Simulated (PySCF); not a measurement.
PySCF input for Ga2(mu-AsH2)2(F)4 (As2F4Ga2H4), SMILES [F][Ga]([F])[AsH2].[F][Ga]([F])[AsH2] (of the two monomers; the molecule is their bridged dimer), neutral, multiplicity 1, C-PCM-M06-2X/def2-SVP. Coordinates come from a PBE0-D3(BJ)/def2-SVP optimisation. The isomer is the one that the SMILES or the coordinates give; other isomers of the formula were not compared.

```python
import numpy as np
from pyscf import gto, scf, dft
from pyscf.solvent import pcm

mol = gto.M(
    atom='''
    Ga    0.69262406   -1.32126356    0.01548638
    Ga   -0.69262406    1.32126356    0.01548638
    As   -0.40725649   -3.43412474   -0.08295866
    H     0.25484138   -3.81384436    1.23914625
    H    -1.60519542   -2.81374852    0.62907043
    F     2.41038528   -0.98316143    0.02780234
    F    -0.00000000    0.00000000   -1.21395013
    As    0.40725649    3.43412474   -0.08295866
    H    -0.25484137    3.81384437    1.23914625
    H     1.60519542    2.81374852    0.62907042
    F     0.00000000   -0.00000000    1.24486574
    F    -2.41038527    0.98316143    0.02780234
    ''',
    basis='def2-SVP',
    charge=0,
    spin=0,
    max_memory=1600,
    verbose=3,
)
mf = dft.RKS(mol, xc='m06-2x').density_fit(auxbasis='def2-universal-jkfit')
mf.grids.level = 4
mf.conv_tol = 1e-9
mf.max_cycle = 100
mf.kernel()
res = {}
for name, eps in {'water': 78.355, 'chloroform': 4.7113, 'cyclohexanone': 15.619}.items():
    s = mf.PCM()
    s.with_solvent.method, s.with_solvent.eps, s.with_solvent.lebedev_order = 'C-PCM', eps, 17
    s.kernel(mf.make_rdm1())
    res[name] = (s.e_tot, eps, s.dip_moment(), s.mo_energy, s.converged)
    print(f'{name}: electrostatic solvation free energy {(s.e_tot - mf.e_tot) * 627.509474:.3f} kcal/mol')
```

Output:

```
converged SCF energy = -8722.04349941477

WARN: PCM is an experimental feature. It is still in testing.
Features and APIs may be changed in the future.

converged SCF energy = -8722.06007609019
Dipole moment(X, Y, Z, Debye): -0.00000, -0.00000,  1.39693
water: electrostatic solvation free energy -10.402 kcal/mol

WARN: PCM is an experimental feature. It is still in testing.
Features and APIs may be changed in the future.

converged SCF energy = -8722.056512855
Dipole moment(X, Y, Z, Debye): -0.00000, -0.00000,  1.27204
chloroform: electrostatic solvation free energy -8.166 kcal/mol

WARN: PCM is an experimental feature. It is still in testing.
Features and APIs may be changed in the future.

converged SCF energy = -8722.05914877663
Dipole moment(X, Y, Z, Debye): -0.00000, -0.00000,  1.36260
cyclohexanone: electrostatic solvation free energy -9.820 kcal/mol
```

Self-consistency was reached.

Cost: very roughly 9 core-minutes.
